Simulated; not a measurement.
Coupled-cluster diagnostics for AlMe2(CN) (C3H6AlN).

Geometry of the singlet (PBE0-D4/def2-SVP):

Cartesian coordinates in Å:
```
Al 0.266 -0.113 0.002
C -0.717 -0.148 1.678
H -1.605 -0.799 1.595
H -1.095 0.855 1.939
H -0.114 -0.514 2.523
C -0.378 0.605 -1.686
H -0.530 1.696 -1.612
H -1.358 0.175 -1.953
H 0.314 0.421 -2.523
C 2.072 -0.866 0.015
N 3.145 -1.312 0.023
```

Correlated methods freeze 9 core orbitals.

(1) Estimate the CCSD(T) correlation energy, the shares of MP2 and (T), T1 and the reference's ⟨S²⟩ for: charge 0, singlet, own geometry in def2-TZVPP; and the rough time on 4 threads of Arm Neoverse V2 on a shared host.

## Answers

(1) 
```
                          state       basis  correlation (eV)  MP2 share (%)  (T) share (%)     T1  ⟨S²⟩ (pure)  wall time
charge 0, singlet, own geometry  def2-TZVPP           -22.783           91.5            4.3  0.012  0.00 (0.00)    4.2 min
```
Customary marks for T1 are 0.02 (closed shells), 0.045 (open shells) and about 0.05 (3d metals). T1 stays under 0.02 throughout.
